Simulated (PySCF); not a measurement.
## MP2, SCS-MP2 and SOS-MP2 from spin components

System: silicon monosulfide (SSi), singlet, geometry from GFN2-xTB. Level: PySCF with MP2/STO-3G. Sums are taken with unrounded values, so a last digit can differ.

The PySCF input:
```python
from pyscf import gto, scf, mp

mol = gto.M(
    atom='''
Si   -0.000000   -0.000000   -1.066604
S     0.000000    0.000000    0.933278
''',
    basis='sto-3g',
    charge=0,
    spin=0,
    verbose=4,
)

mf = scf.RHF(mol)
mf.kernel()

pt = mp.MP2(mf)
pt.kernel()
print('E(MP2) = %.10f' % pt.e_tot)
```

It gave an SCF energy of -678.730964 Eh, a same-spin correlation energy of -0.027742 Eh and an opposite-spin one of -0.077087 Eh.

### Question
Work out the MP2, SCS-MP2 (6/5 and 1/3) and SOS-MP2 (1.3 and 0) correlation and total energies.

### Answer
MP2: -0.077087 + (-0.027742) = -0.104829 Eh, total -678.835793 Eh, as the program printed. SCS-MP2: 1.2 × (-0.077087) + (-0.027742)/3 = -0.101751 Eh, total -678.832716 Eh. SOS-MP2: 1.3 × (-0.077087) = -0.100213 Eh, total -678.831177 Eh. Opposite spins carry 74 % of the MP2 correlation; same-spin pairs are already kept apart by exchange.
